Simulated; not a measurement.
Reactions of ClFH₅NSi₂, SMILES `F[SiH](Cl)N[SiH3]`.

Computed with an electronic-structure code on PBE0-D4/def2-TZVP structures; ΔE is electronic, products minus reactants. CCSD(T)/CBS is the MP2 limit (def2-TZVPP, def2-QZVPP) plus CCSD(T) − MP2 in def2-TZVPP, frozen cores. This one scheme is used for every species, atoms too. For atomizations the MP2-based limit and the directly extrapolated one differ by several kJ/mol either way, and by 10 to 25 for some Ge, Se and Sn compounds, so smaller differences from it don't rank the levels. DFT in def2-TZVPP. No spin–orbit coupling; open shells (•) take unrestricted orbitals. Spin–orbit coupling would lower the free atoms: a little for Cl, F, Si. For Ge outer-core shells are correlated without core-valence functions, so the limit isn't a true one: a few kJ/mol of doubt a bond, and 10 to 20 or more in all where bonds break to atoms. Scalar relativity is left out up to krypton. One conformer a species, not always the lowest.

```tsv
reaction	CCSD/CBS(def2) (kJ/mol)	PBE-D4 (kJ/mol)	PBE0-D4 (kJ/mol)
`F[SiH](Cl)N[SiH3]` + `N#C[SiH2][SiH2]Cl` → `F[SiH](Cl)[SiH2]Cl` + `N#C[SiH2]N[SiH3]`	29	29	30
`F[SiH](Cl)N[SiH3]` + H₂ → `[SiH3]N[SiH2]Cl` + H–F	129	125	124
`F[SiH](Cl)N[SiH3]` + `N[SiH](O)N[SiH3]` → `O[SiH](F)N[SiH3]` + `N[SiH](Cl)N[SiH3]`	-11	-9	-10
`F[SiH](Cl)N[SiH3]` + `C[SiH2]C(N)=O` → `F[SiH2]N[SiH3]` + `NC(=O)[SiH2]CCl`	187	181	187
`F[SiH](Cl)N[SiH3]` → Cl• + F• + 5 H• + N• + 2 Si•	3415	3442	3401
`F[SiH](Cl)N[SiH3]` → `[NH][SiH](F)Cl`• + `[SiH3]`•	484	462	467
`F[SiH](Cl)N[SiH3]` → `N[Si](F)([SiH3])Cl`	65	40	47
`F[SiH](Cl)N[SiH3]` + `[NH2][GeH2][OH]` → `N[SiH](Cl)N[SiH3]` + `[OH][GeH2][F]`	19	10	12
`F[SiH](Cl)N[SiH3]` + `COCS` → `[SiH3]N[SiH2]Cl` + `COC(F)S`	216	198	204
`F[SiH](Cl)N[SiH3]` + `CNCN` → `CN([SiH3])CN` + `N[SiH](F)Cl`	10	6	7
```

Task: Give the CCSD(T)/CBS values in the same order. (Estimate.)

Result: Computed: 30, 131, -10, 186, 3459, 492, 63, 18, 215, 9 kJ/mol.

Largest T1 diagnostic: 0.015, for `C[SiH2]C(N)=O`.

Wall times of runs on species here (2 to 15 atoms): PBE-D4/def2-TZVPP single point (23 runs), 0.1 to 5.5 s each on 2 to 4 threads, plus one NVIDIA H100 GPU for one of the runs; PBE0-D4/def2-TZVP vibrational analysis (18 runs), 0.15 s to 2.9 min each on 2 to 4 threads, plus one NVIDIA H100 GPU for one of the runs. They ran on various AMD EPYC, Arm Neoverse and Intel Xeon processors (where recorded). Some hosts and some GPUs were shared with other jobs. The program was a development build.
